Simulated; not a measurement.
CH6OSSi, SMILES `CS[SiH2]O`. Total charge 0; spin multiplicity 1.

```tsv
atom	x (Å)	y (Å)	z (Å)
C1	-1.495	0.809	-0.190
S2	-0.885	-0.381	1.043
Si3	1.170	-0.411	0.525
O4	1.461	-0.996	-0.986
H5	-1.304	0.455	-1.202
H6	-1.034	1.786	-0.044
H7	-2.570	0.897	-0.040
H8	1.797	-1.242	1.585
H9	1.726	0.961	0.487
H10	1.135	-1.877	-1.178
```

What are the harmonic wavenumbers in cm⁻¹ at PBE0-D4/def2-TZVP (finite differences of forces, unscaled)? (Estimate.)

The program gave: 87, 101, 165, 225, 333, 512, 587, 725, 741, 839, 891, 912, 940, 972, 989, 1349, 1469, 1476, 2223, 2247, 3067, 3159, 3165, 3911.

Is this a minimum?

Yes, all 24 modes are real.

Give the ideal-gas thermochemistry at 298.15 K and 1 bar (rigid rotor, harmonic oscillator; point group C1, symmetry number 1).

Zero-point energy 185.9 kJ/mol; H(298) − E = 206.1 kJ/mol; entropy 339.3 J/(mol·K), of which translation 165.5, rotation 109.8, vibration 64.0; G(298) − E = 105.0 kJ/mol. Modes under 100 cm⁻¹ are hindered rotations or soft bends, so the harmonic entropy is rough.

And at 400, 500, 600, 800 and 1000 K?


| T (K) | H − E (kJ/mol) | S (J/mol/K) | G − E (kJ/mol) |
| --- | --- | --- | --- |
| 400 | 217.4 | 371.8 | 68.7 |
| 500 | 230.3 | 400.4 | 30.1 |
| 600 | 244.5 | 426.3 | -11.3 |
| 800 | 276.1 | 471.7 | -101.2 |
| 1000 | 311.0 | 510.5 | -199.5 |

Rotational constants (cm⁻¹)?

0.2619, 0.09262, 0.07903.

Wall times of runs on this molecule (10 atoms): PBE0-D4/def2-TZVP relaxation, 52 s; PBE0-D4/def2-TZVP vibrational analysis, 3 min. They ran on 2 threads of Arm Neoverse V1. The hosts were shared with other jobs. The program was a development build.
